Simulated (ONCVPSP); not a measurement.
## Building the ONCV potential for At (Z = 85) (PBE, scalar-relativistic).

* Element: At
* Generator: ONCVPSP 4.0.1
* Type: optimised norm-conserving Vanderbilt (ONCV)
* Functional: PBE
* Relativity: scalar-relativistic
* Frozen core: [Xe] 4f14 5d10
* Valence charge: 7
* Reference configuration: 6s2 6p5
* Partial waves: 6s: rc 1.40 bohr, ncon 4, nbas 8, qcut 5 1/bohr, 3 projectors, debl 1 Ha; 6p: rc 2.40 bohr, ncon 4, nbas 7, qcut 3.5 1/bohr, 2 projectors, debl 0.4 Ha
* Local potential: polynomial inside 1.20 bohr (lpopt 5, dvloc0 0 Ha)
* Core correction: Teter function, fcfact 3, rcfact 1

All-electron outer shells of the reference configuration (PBE, scalar-relativistic, ld1.x):

| shell | level (eV) | outermost node (bohr) | outermost maximum (bohr) |
| --- | --- | --- | --- |
| 5p | -116.83 | 0.46 | 0.82 |
| 5d | -39.62 | 0.49 | 0.97 |
| 6s | -19.37 | 0.93 | 1.70 |
| 6p | -6.67 | 1.07 | 2.19 |

(1) Does the generator finish with these settings?

## Answers

(1) No. ONCVPSP 4.0.1 stopped with "optimize: ERROR ps0norm > uunorm, code will stop": the continuity conditions at rc already need more norm inside rc than the all-electron wave has, so norm conservation cannot be met. It happened in the s channel.

Run time: the ONCVPSP run behind this lasted 0.32 s of wall time on one thread (processor not recorded).
